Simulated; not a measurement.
Correcting a cheap level on molecular compounds of S

The atomisation energy (no zero-point term) in kJ/mol of 7 molecular compounds of S: x at MP2/def2-TZVPP, y at CCSD(T)/CBS estimate. Shapes, held fixed at every level: PBE0-D4/def2-TZVP. Flexible molecules stand in one conformer, not always the lowest. Programs: an electronic-structure code.

| molecule | x (kJ/mol) | y (kJ/mol) |
| --- | --- | --- |
| C2H6S (dimethyl sulfide) | 3157 | 3216 |
| C3H6S (allyl mercaptan) | 3786 | 3834 |
| C3H8S (2-propanethiol) | 4393 | 4462 |
| C3H8SSi (SMILES C=CS[SiH2]C) | 4745 | ? |
| CH7BO2SSi (SMILES C[SiH2]SB(O)O) | 4990 | 5022 |
| C4H5F3S (SMILES C=CCSC(F)(F)F) | 5242 | 5225 |
| C5H13AlS (SMILES CC(C)[S][Al]([CH3])[CH3]) | 7454 | 7555 |

Question: Fit y = c + s·x to the known rows and predict y for C3H8SSi.

Answer: 
1. Means of the 6 rows: x = 4837.00, y = 4885.7.
2. Σ(Δx)² = 11160260, Σ(Δx·Δy) = 11242384, so the slope is 11242384/11160260 = 1.0074.
3. Intercept: 4885.7 − (1.0074) × 4837.00 = 12.9. The largest residual of the fit is 69.
4. C3H8SSi: 12.9 + 1.0074 × 4745 = 4793 kJ/mol.

CCSD(T)/CBS estimate gives 4819 kJ/mol, so the prediction is off by -26 kJ/mol, within the largest residual. Uncorrected, MP2/def2-TZVPP misses C3H8SSi by -74 kJ/mol, and the other rows by 54 on average. The line removes about 65 % of this miss. Left out in turn, the other rows are missed by 56 kJ/mol on average, no better than no correction. The CBS estimate extrapolates MP2 from def2-TZVPP and def2-QZVPP and adds CCSD(T) − MP2 in the triple-zeta set, cores frozen.

Time and hardware: 14 timed runs behind this (inputs of 9 to 20 atoms) took 4.4 s to 3.7 min of wall time each (median 13 s), on 2 to 4 threads of AMD EPYC 7R13 or Arm Neoverse V2 (where recorded), plus one NVIDIA H100 GPU for 6 of the runs. Some hosts and some GPUs were shared, and the program was a development build.
